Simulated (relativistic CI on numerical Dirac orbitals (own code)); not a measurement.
# Electric-dipole lines of Pa XXXIII

Method of calculation: Dirac-Coulomb-Breit CI, KLI orbitals optimised for each configuration, QED by a radiative potential, unscaled Slater integrals (own radial code, finite nucleus).

Configurations in the expansion (outside the closed core [Ar] 3d10): 4s²4p⁶4d¹⁰4f¹³, 4s²4p⁶4d¹⁰4f¹²5s, 4s²4p⁶4d⁹4f¹⁴, 4s²4p⁶4d¹⁰4f¹¹5s², 4s²4p⁶4d¹⁰4f¹²5p, 4s²4p⁶4d¹⁰4f¹¹5s5p, 4s²4p⁶4d¹⁰4f¹¹5p², 4s²4p⁶4d¹⁰4f¹²5d, 4s²4p⁵4d¹⁰4f¹⁴, 4s²4p⁶4d¹⁰4f¹¹5s5d, 4s²4p⁶4d⁹4f¹²5s², 4s²4p⁶4d⁹4f¹³5s, 4s²4p⁶4d¹⁰4f¹¹5p5d, 4s²4p⁶4d¹⁰4f¹²5f, 4s²4p⁶4d⁹4f¹²5s5p, 4s4p⁶4d¹⁰4f¹⁴, 4s²4p⁶4d¹⁰4f¹²6s, 4s²4p⁶4d⁹4f¹³5p, 4s²4p⁶4d¹⁰4f¹¹5d², 4s²4p⁶4d⁸4f¹⁴5s, 4s²4p⁶4d¹⁰4f¹²6p, 4s²4p⁶4d¹⁰4f¹²5g, 4s²4p⁶4d⁹4f¹²5p², 4s²4p⁶4d⁸4f¹⁴5p, 4s²4p⁶4d¹⁰4f¹²6d, 4s²4p⁶4d⁸4f¹³5s², 4s²4p⁵4d¹⁰4f¹²5s², 4s²4p⁶4d⁹4f¹³5d, 4s²4p⁶4d¹⁰4f¹²7s, 4s²4p⁶4d⁸4f¹⁴5d, 4s²4p⁵4d¹⁰4f¹³5s, 4s²4p⁵4d⁹4f¹⁴5s, 4s²4p⁶4d⁹4f¹³6s. Levels of other configurations are missing.

```csv
λ vac (Å),Lower,Upper,A (s⁻¹),log gf,S velocity/length
29.379,4s²4p⁶4d¹⁰4f¹³ ²F°7/2 [1],4s²4p⁶4d¹⁰4f¹²5d ²G9/2 [300],1.41e+12,0.26,0.93
29.385,4s²4p⁶4d¹⁰4f¹³ ²F°7/2 [1],4s²4p⁶4d¹⁰4f¹²5d ²F7/2 [299],1.44e+12,0.17,0.93
32.588,4s²4p⁶4d¹⁰4f¹³ ²F°5/2 [2],4s²4p⁶4d⁹4f¹⁴ ²D3/2 [144],3.47e+12,0.34,0.78
35.458,4s²4p⁶4d¹⁰4f¹³ ²F°7/2 [1],4s²4p⁶4d⁹4f¹⁴ ²D5/2 [119],2.56e+12,0.46,0.76
70.103,4s²4p⁶4d¹⁰4f¹²5p ²I°13/2 [28],4s²4p⁶4d¹⁰4f¹²5d ²K15/2 [171],7.41e+11,0.94,1.07
87.439,4s²4p⁶4d¹⁰4f¹²5s ⁴H13/2 [3],4s²4p⁶4d¹⁰4f¹²5p ⁴H°13/2 [55],2.34e+11,0.58,0.95
87.708,4s²4p⁶4d¹⁰4f¹²5s ⁴F9/2 [5],4s²4p⁶4d¹⁰4f¹²5p ⁴G°11/2 [58],2.05e+11,0.45,1.06
87.953,4s²4p⁶4d¹⁰4f¹²5s ²D5/2 [7],4s²4p⁶4d¹⁰4f¹²5p ²F°7/2 [61],2.86e+11,0.42,1.02
88.392,4s²4p⁶4d¹⁰4f¹²5s ²H11/2 [4],4s²4p⁶4d¹⁰4f¹²5p ⁴H°13/2 [55],1.33e+11,0.34,1.06
88.662,4s²4p⁶4d¹⁰4f¹²5s ⁴F9/2 [5],4s²4p⁶4d¹⁰4f¹²5p ²G°9/2 [54],1.91e+11,0.35,0.95
88.767,4s²4p⁶4d¹⁰4f¹²5s ²G7/2 [6],4s²4p⁶4d¹⁰4f¹²5p ²F°5/2 [57],3.27e+11,0.36,0.88
88.897,4s²4p⁶4d¹⁰4f¹²5s ²G9/2 [12],4s²4p⁶4d¹⁰4f¹²5p ²I°11/2 [68],2.47e+11,0.55,1.07
89.088,4s²4p⁶4d¹⁰4f¹²5s ²G7/2 [6],4s²4p⁶4d¹⁰4f¹²5p ²F°7/2 [56],2.29e+11,0.34,0.95
89.319,4s²4p⁶4d¹⁰4f¹²5s ⁴H13/2 [3],4s²4p⁶4d¹⁰4f¹²5p ⁴I°15/2 [51],3.56e+11,0.83,1.10
89.419,4s²4p⁶4d¹⁰4f¹²5s ⁴H11/2 [10],4s²4p⁶4d¹⁰4f¹²5p ⁴I°13/2 [64],3.50e+11,0.77,1.09
89.499,4s²4p⁶4d¹⁰4f¹²5s ²H11/2 [4],4s²4p⁶4d¹⁰4f¹²5p ⁴G°11/2 [53],1.47e+11,0.33,0.95
89.546,4s²4p⁶4d¹⁰4f¹²5s ²H11/2 [4],4s²4p⁶4d¹⁰4f¹²5p ²G°9/2 [52],3.07e+11,0.57,0.86
89.679,4s²4p⁶4d¹⁰4f¹²5s ⁴F9/2 [5],4s²4p⁶4d¹⁰4f¹²5p ⁴G°11/2 [53],1.56e+11,0.35,1.06
89.994,4s²4p⁶4d¹⁰4f¹²5s ²I13/2 [18],4s²4p⁶4d¹⁰4f¹²5p ²K°15/2 [79],3.49e+11,0.83,1.12
183.95,4s²4p⁶4d¹⁰4f¹²5s ⁴H13/2 [3],4s²4p⁶4d¹⁰4f¹²5p ⁴G°11/2 [27],2.90e+10,0.25,0.67
```

Terms are leading LS components. Brackets give the number of a level in order of energy, since labels repeat. The list gives strong lines, with weight on those to low levels, among the lowest 400 of 9996 levels, so that lines to higher ones, which can be the strongest, are missing. Levels whose partners in the same complex of configurations lie outside the list can be far off, and so can their lines. Rates are taken at the computed energies, electric ones in the length gauge. A velocity-to-length ratio far from 1 marks an uncertain rate.

At this charge energies of transitions that change n are usually good to better than 1 %, and those within a shell (Δn = 0) to a few per cent.

**Question.** From the table, what is the radiative lifetime of 4s²4p⁶4d¹⁰4f¹²5p ⁴H°13/2?

**Answer.** The listed rates from this level add up to about 3.68e+11 s⁻¹, 99 % of its decay; with all channels τ = 2.70e-12 s.

LS names give the leading component of a level, which can be under half, so a name can repeat, a term be missing and a line seem to break the LS rules.

Timing: the run behind this took 21 s (wall time) on one thread (processor not recorded).
